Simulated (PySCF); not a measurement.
A PySCF script (with the pyscf-properties extension) for the NMR shieldings of SMILES [Se]([Si@@H](C#C)F)CC(F)(F)F, C4H4F4SeSi, on a GFN2-xTB geometry:

```python
import basis_set_exchange as bse
import numpy as np
from pyscf import gto, dft
from pyscf.prop import nmr

atoms = """
C     2.698348   -0.855899    0.449781
C     2.057677    0.153354    0.580412
Si    0.994409    1.654271    0.735992
F     1.837428    2.929819    0.250338
Se   -0.707433    1.486792   -0.798094
C    -1.030654   -0.448045   -0.650177
C    -1.804454   -0.765298    0.601212
F    -2.970413   -0.116444    0.665489
F    -2.084208   -2.076122    0.699304
F    -1.125659   -0.443762    1.717717
H     3.283079   -1.725008    0.345521
H     0.557804    1.944144    2.086710
H    -0.081502   -0.986119   -0.633582
H    -1.625100   -0.752153   -1.512738
"""
names = dict.fromkeys(["C", "Si", "F", "Se", "H"], "pcSseg-1")
basis = {el: gto.basis.parse(bse.get_basis(n, elements=[el], fmt="nwchem")) for el, n in names.items()}
mol = gto.M(atom=atoms, basis=basis, charge=0, verbose=0)
mf = dft.RKS(mol, xc="PBE0")
mf.grids.level = 2
mf.grids.alignment = dft.numint.BLKSIZE   # the property module wants whole blocks of grid points
mf.conv_tol = 1e-9
mf.kernel()

calc = nmr.RKS(mf)   # GIAO
C = mf.mo_coeff
Co = C[:, mf.mo_occ > 0]
resp = mf.gen_response(singlet=True, hermi=2)
def vind(x):   # induced exchange potential for any number of trial vectors
    d = np.einsum("pi,xij,qj->xpq", C, 2 * x.reshape(-1, C.shape[1], Co.shape[1]), Co, optimize=True)
    return np.einsum("xpq,pi,qj->xij", resp(d - d.transpose(0, 2, 1)), C, Co, optimize=True).ravel()
mo1, _ = nmr.rhf.solve_mo1(calc, with_cphf=vind)
sigma = calc.kernel(mo1)
for i, s in enumerate(sigma):   # ppm
    w = np.linalg.eigvalsh((s + s.T) / 2)
    print("%2d %-2s iso %8.1f  s11 %8.1f  s22 %8.1f  s33 %8.1f" % (i, mol.atom_pure_symbol(i), w.mean(), *w))
```

Task: What are the results?

Result: 
```
 0 C  iso     80.1  s11     -3.4  s22      4.7  s33    238.9
 1 C  iso    101.5  s11      5.6  s22     10.4  s33    288.6
 2 Si iso    351.1  s11    299.1  s22    359.9  s33    394.2
 3 F  iso    349.5  s11    337.3  s22    345.6  s33    365.5
 4 Se iso   1884.1  s11   1604.3  s22   1749.9  s33   2298.0
 5 C  iso    150.6  s11    132.2  s22    148.3  s33    171.2
 6 C  iso     51.5  s11     44.7  s22     51.5  s33     58.5
 7 F  iso    251.0  s11    169.7  s22    248.6  s33    334.8
 8 F  iso    253.4  s11    162.9  s22    257.1  s33    340.2
 9 F  iso    253.2  s11    174.4  s22    247.0  s33    338.4
10 H  iso     29.3  s11     24.1  s22     24.8  s33     39.1
11 H  iso     25.8  s11     21.6  s22     24.4  s33     31.3
12 H  iso     28.2  s11     23.1  s22     27.6  s33     34.0
13 H  iso     28.7  s11     22.6  s22     27.1  s33     36.2
```

These numbers come from an equivalent density-fitted implementation of the same equations, which agrees with the script to about 0.01 ppm for H and up to a few tenths of a ppm for heavy atoms, so last digits may differ.

Relativistic effects, spin–orbit coupling among them, are left out; they matter for Se and for the light atoms bonded to it.

Size and cost of the density-fitted run: 221 basis functions, 91 s wall time on 1 thread of an Arm Neoverse N1, shared host; peak memory 1.1 GiB.
